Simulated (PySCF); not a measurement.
Method: r2SCAN-D4/def2-TZVP in PySCF.

```python
import json, numpy as np
from pyscf import gto, dft
from fastk import lowrank_exchange
atoms = """
N     -0.722238     1.618750     0.031985
Al     0.000062     0.000315    -0.000070
N      1.740444    -0.188817    -0.278264
N     -1.018181    -1.429704     0.246156
H     -1.701689     1.814867     0.162075
H     -0.216199     2.482909    -0.076886
H      2.386914     0.564822    -0.447946
H      2.234195    -1.066751    -0.290784
H     -2.008247    -1.412879     0.431071
H     -0.695061    -2.383513     0.222663
"""
def scf(charge, spin, dm0=None):
    mol = gto.M(atom=atoms, basis='def2-tzvp', ecp={}, charge=charge, spin=spin, verbose=4, max_memory=3780)
    mf = dft.KS(mol, xc='r2scan').density_fit(auxbasis="def2-universal-jkfit")
    mf.disp = 'd4'
    mf.grids.level = 4
    mf.conv_tol = 1e-8
    mf.max_cycle = 60
    mf.kernel(dm0)
    if not mf.converged:
        mf = mf.newton().run(mf.mo_coeff, mf.mo_occ).undo_soscf()
    return mf
mf = scf(0, 0)
lowrank_exchange(mf)  # same exchange matrices as the stock routine, built faster for response steps
e, occ = np.ravel(mf.mo_energy), np.ravel(mf.mo_occ)
ev = 27.211386245988
occupied, empty = np.sort(e[occ > 0]) * ev, np.sort(e[occ == 0]) * ev
print("highest occupied levels (eV):", np.round(occupied[-6:], 3))
print("lowest empty levels (eV):", np.round(empty[:6], 3))
res = dict(converged=bool(mf.converged), energy=mf.e_tot, dispersion=float(mf.get_dispersion()) if mf.do_disp() else 0.0, nlc=bool(mf.do_nlc()), nao=mf.mol.nao, cycles=mf.cycles,
           occupied=occupied[-8:].tolist(), empty=empty[:8].tolist(), dipole=mf.dip_moment().tolist(), s2=float(mf.spin_square()[0]),
           mulliken=mf.mulliken_pop(verbose=3)[1].tolist(), meta_lowdin=mf.mulliken_meta(verbose=3)[1].tolist())
mf.grids = dft.gen_grid.Grids(mf.mol).set(level=2).build()  # coarser grid for the response steps
for singlet, n in ((True, 6), (False, 3)):
    td = mf.TDA(); td.singlet = singlet; td.nstates = n; td.conv_tol = 1e-4; td.kernel(); td.analyze(verbose=3)
    res["singlets" if singlet else "triplets"] = dict(e=(td.e * ev).tolist(), converged=np.ravel(td.converged).tolist(), f=td.oscillator_strength().tolist() if singlet else None)
json.dump(res, open("result.json", "w"))
```

Output (fastk is a local helper that only speeds up exchange builds; the second block of atomic charges is the meta-Löwdin one):

```
nuclear repulsion = 160.212855822244
number of shells = 70
number of NR pGTOs = 249
number of NR cGTOs = 166
basis = def2-tzvp
ecp = {}

******** <class 'pyscf.df.df_jk.DFRKS'> ********
method = DFRKS
initial guess = minao
damping factor = 0
level_shift factor = 0
DIIS = <class 'pyscf.scf.diis.CDIIS'>
diis_start_cycle = 1
diis_space = 8
diis_damp = 0
SCF conv_tol = 1e-08
SCF conv_tol_grad = None
SCF max_cycles = 60
direct_scf = False
XC library pyscf.dft.libxc version 7.1.2
    S. Lehtola, C. Steigemann, M. J. T. Oliveira, and M. A. L. Marques,  SoftwareX 7, 1–5 (2018)
XC functionals = r2scan
    J. W. Furness, A. D. Kaplan, J. Ning, J. P. Perdew, and J. Sun,  J. Phys. Chem. Lett. 11, 8208–8215 (2020)
    J. W. Furness, A. D. Kaplan, J. Ning, J. P. Perdew, and J. Sun,  J. Phys. Chem. Lett. 11, 9248–9248 (2020)
    J. W. Furness, A. D. Kaplan, J. Ning, J. P. Perdew, and J. Sun,  J. Phys. Chem. Lett. 11, 8208–8215 (2020)
    J. W. Furness, A. D. Kaplan, J. Ning, J. P. Perdew, and J. Sun,  J. Phys. Chem. Lett. 11, 9248–9248 (2020)
radial grids:
    Treutler-Ahlrichs [JCP 102, 346 (1995); DOI:10.1063/1.469408] (M4) radial grids

becke partition: Becke, JCP 88, 2547 (1988); DOI:10.1063/1.454033
grids dens level: 4
symmetrized grids: False
small_rho_cutoff = 0
Initial guess from minao.
tot grids = 206568
Calc dispersion correction with DFTD4.
Parameters: xc=r2scan, atm=True
init E= -410.380306179703
  HOMO = -0.323487712726233  LUMO = -0.0634426026962345  gap/eV = 7.07619
cycle= 1 E= -410.195962918667  delta_E= 0.184  |g|= 0.92  |ddm|= 2.31
  HOMO = -0.0689361166539545  LUMO = 0.0542119185373764  gap/eV = 3.35103
cycle= 2 E= -409.869377707887  delta_E= 0.327  |g|=  1.5  |ddm|= 1.41
  HOMO = -0.206355348920195  LUMO = 0.00380660619714845  gap/eV = 5.71880
cycle= 3 E= -410.377132047373  delta_E= -0.508  |g|= 0.0489  |ddm|= 0.921
  HOMO = -0.204080507155492  LUMO = 0.0030360932833382  gap/eV = 5.63593
cycle= 4 E= -410.377673963733  delta_E= -0.000542  |g|= 0.0202  |ddm|= 0.046
  HOMO = -0.203388076137027  LUMO = 0.00403467032476712  gap/eV = 5.64426
cycle= 5 E= -410.377782590365  delta_E= -0.000109  |g|= 0.0039  |ddm|= 0.0221
  HOMO = -0.203994833455513  LUMO = 0.00359621935600529  gap/eV = 5.64884
cycle= 6 E= -410.377785399418  delta_E= -2.81e-06  |g|= 0.000885  |ddm|= 0.00297
  HOMO = -0.204099187928481  LUMO = 0.00353847992348477  gap/eV = 5.65011
cycle= 7 E= -410.377785468653  delta_E= -6.92e-08  |g|= 4.98e-05  |ddm|= 0.000397
  HOMO = -0.204088598779237  LUMO = 0.00354786328464485  gap/eV = 5.65008
cycle= 8 E= -410.37778546884  delta_E= -1.88e-10  |g|= 4.71e-05  |ddm|= 7.73e-05
  HOMO = -0.20409482687581  LUMO = 0.00354820740140127  gap/eV = 5.65025
Extra cycle  E= -410.377785467696  delta_E= 1.14e-09  |g|= 8.72e-05  |ddm|= 7.12e-05
converged SCF energy = -410.377785467696
highest occupied levels (eV): [-11.031  -9.125  -9.125  -6.441  -5.554  -5.554]
lowest empty levels (eV): [0.097 1.614 1.674 1.674 2.778 3.087]
Calc dispersion correction with DFTD4.
Parameters: xc=r2scan, atm=True
Dipole moment(X, Y, Z, Debye):  0.00035,  0.00077,  0.00030
 ** Mulliken atomic charges  **
charge of    0N =     -0.68719
charge of    1Al =      0.72102
charge of    2N =     -0.68719
charge of    3N =     -0.68729
charge of    4H =      0.22345
charge of    5H =      0.22344
charge of    6H =      0.22343
charge of    7H =      0.22344
charge of    8H =      0.22344
charge of    9H =      0.22345
 ** Mulliken atomic charges  **
charge of    0N =     -0.78934
charge of    1Al =      0.96430
charge of    2N =     -0.78934
charge of    3N =     -0.78942
charge of    4H =      0.23397
charge of    5H =      0.23397
charge of    6H =      0.23397
charge of    7H =      0.23396
charge of    8H =      0.23397
charge of    9H =      0.23397
tot grids = 77104

******** <class 'pyscf.tdscf.rks.TDA'> for <class 'pyscf.df.df_jk.DFRKS'> ********
nstates = 6 singlet
deg_eia_thresh = 1.000e-03
wfnsym = None
conv_tol = 0.0001
eigh lindep = 1e-12
eigh level_shift = 0
eigh max_cycle = 100

Excitation energies (eV)
[5.62796542 5.62842945 6.63785382 7.16943258 7.16962083 7.18825642]

** Singlet excitation energies and oscillator strengths **
Excited State   1:      5.62797 eV    220.30 nm  f=0.0001
Excited State   2:      5.62843 eV    220.28 nm  f=0.0001
Excited State   3:      6.63785 eV    186.78 nm  f=0.1342
Excited State   4:      7.16943 eV    172.93 nm  f=0.0000
Excited State   5:      7.16962 eV    172.93 nm  f=0.0000
Excited State   6:      7.18826 eV    172.48 nm  f=0.0000

******** <class 'pyscf.tdscf.rks.TDA'> for <class 'pyscf.df.df_jk.DFRKS'> ********
nstates = 3 triplet
deg_eia_thresh = 1.000e-03
wfnsym = None
conv_tol = 0.0001
eigh lindep = 1e-12
eigh level_shift = 0
eigh max_cycle = 100

Excitation energies (eV)
[5.27858039 5.27987443 5.99619646]

** Triplet excitation energies and oscillator strengths **
Excited State   1:      5.27858 eV    234.88 nm  f=0.0000
Excited State   2:      5.27987 eV    234.82 nm  f=0.0000
Excited State   3:      5.99620 eV    206.77 nm  f=0.0000
```

Cost: about 4 core-minutes (a rough figure).
